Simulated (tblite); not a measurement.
C5H10BBrN2.
SMILES with atom numbers: `[CH2:1]=[CH:2][C@@H:3](/[CH:4]=[CH:5]\[Br:6])[B:7]([NH2:8])[NH2:9]` (hydrogens: H10, H11 on C1; H12 on C2; H13 on C3; H14 on C4; H15 on C5; H16, H17 on N8; H18, H19 on N9)

Computed with GFN2-xTB (tblite), gas phase: L-BFGS steps from a force-field or distance-geometry start until the largest atomic force falls under 0.01 eV/Å.

Step 0: E = -731.5050 eV
```
atom  x, y, z in Å  |  force x, y, z in eV/Å
C1      0.6489    1.8183    1.7135   -0.171  -0.501  -0.151
C2      0.5789    0.5344    1.3639    0.174   0.549   0.798
C3      0.2501    0.0895   -0.0238   -0.574  -0.171  -0.598
C4      1.1097   -1.0655   -0.4441    0.847   0.031   0.012
C5      2.3836   -0.9343   -0.8242   -0.822  -0.033   0.166
Br6     3.2680    0.7634   -0.9649   -0.181  -0.558  -0.010
B7     -1.3077   -0.3073   -0.0946   -1.231  -0.652   0.466
N8     -1.8379   -1.4160    0.8069   -0.754   1.005  -1.063
N9     -2.2478    0.4154   -1.0365    1.304   0.350   0.314
H10     0.4587    2.6018    0.9866    0.173  -0.090   0.282
H11     0.8624    2.1007    2.7362   -0.037   0.083  -0.275
H12     0.7357   -0.2258    2.1442   -0.103   0.220  -0.683
H13     0.3855    0.9279   -0.7385    0.357  -0.199   0.403
H14     0.7167   -2.0842   -0.3753    0.040   0.469   0.032
H15     2.9534   -1.8089   -1.0897    0.361   0.259  -0.098
H16    -2.6157   -1.0075    1.3893    0.934  -0.731  -0.836
H17    -2.2742   -2.1340    0.1801    0.289   0.814   0.898
H18    -1.8699    0.3040   -2.0029   -0.508   0.399   0.931
H19    -2.2081    1.4376   -0.7924   -0.099  -1.245  -0.588
```

Step 1: E = -731.6851 eV
```
atom  x, y, z in Å  |  force x, y, z in eV/Å
C1      0.6465    1.8112    1.7113   -0.075   0.496   0.208
C2      0.5814    0.5423    1.3752   -0.119  -0.449  -0.311
C3      0.2419    0.0870   -0.0324   -0.315  -0.278   0.081
C4      1.1218   -1.0651   -0.4439   -0.618   0.071   0.417
C5      2.3719   -0.9348   -0.8218    0.555  -0.107  -0.252
Br6     3.2654    0.7554   -0.9650   -0.144  -0.439  -0.015
B7     -1.3252   -0.3166   -0.0879   -0.548  -0.196   0.156
N8     -1.8487   -1.4017    0.7917   -0.130   0.703  -0.726
N9     -2.2292    0.4204   -1.0320    0.693  -0.221   0.409
H10     0.4611    2.6005    0.9906    0.146  -0.096   0.222
H11     0.8618    2.1019    2.7323   -0.028   0.081  -0.248
H12     0.7342   -0.2227    2.1344   -0.043   0.019  -0.387
H13     0.3906    0.9251   -0.7327    0.277  -0.095   0.254
H14     0.7173   -2.0775   -0.3748    0.050   0.375   0.035
H15     2.9585   -1.8052   -1.0910    0.222   0.370  -0.038
H16    -2.6024   -1.0179    1.3773    0.348  -0.392  -0.364
H17    -2.2701   -2.1224    0.1930    0.038   0.338   0.466
H18    -1.8771    0.3097   -1.9896   -0.259   0.284   0.431
H19    -2.2095    1.4199   -0.8008   -0.050  -0.464  -0.338
```

Problem. Estimate the geometry and energy of step 2. (The exact step hangs on the optimiser's Hessian estimate; all steps are aligned on step 1, rigid shifts and turns removed.)

Solution. E = -731.7617 eV, largest force 0.724 eV/Å
```
atom  x, y, z in Å  |  force x, y, z in eV/Å
C1      0.6437    1.8181    1.7147   -0.096  -0.562  -0.126
C2      0.5801    0.5366    1.3743   -0.227   0.517  -0.453
C3      0.2311    0.0800   -0.0349   -0.128  -0.113   0.348
C4      1.1147   -1.0634   -0.4350    0.378   0.227   0.004
C5      2.3778   -0.9373   -0.8260   -0.487   0.020   0.122
Br6     3.2611    0.7422   -0.9654   -0.048  -0.238  -0.035
B7     -1.3455   -0.3253   -0.0814    0.329   0.397  -0.238
N8     -1.8567   -1.3798    0.7689    0.352   0.096  -0.134
N9     -2.2053    0.4182   -1.0211   -0.050  -0.525   0.301
H10     0.4654    2.5979    0.9973    0.068   0.130   0.000
H11     0.8610    2.1042    2.7251    0.043   0.148   0.082
H12     0.7326   -0.2208    2.1214    0.016  -0.256  -0.057
H13     0.3990    0.9217   -0.7245    0.155  -0.093   0.186
H14     0.7186   -2.0663   -0.3739   -0.087   0.007   0.077
H15     2.9658   -1.7956   -1.0925    0.302   0.082  -0.093
H16    -2.5884   -1.0314    1.3637   -0.270   0.001   0.216
H17    -2.2673   -2.1095    0.2091   -0.199  -0.236  -0.038
H18    -1.8862    0.3185   -1.9739   -0.006   0.093  -0.128
H19    -2.2113    1.4013   -0.8121   -0.044   0.305  -0.036
```

The energy changes by -0.0766 eV. The first-order estimate −F·Δx gives -0.1751 eV and the mean of the old and new forces, exact on a quadratic surface, -0.0753 eV. The step makes an angle of 20° with the force vector and moves no atom by more than 0.033 Å.

What follows is the cost of the whole relaxation. The run took 1.6 s on one thread of an Arm Neoverse V1, no GPU (shared host).
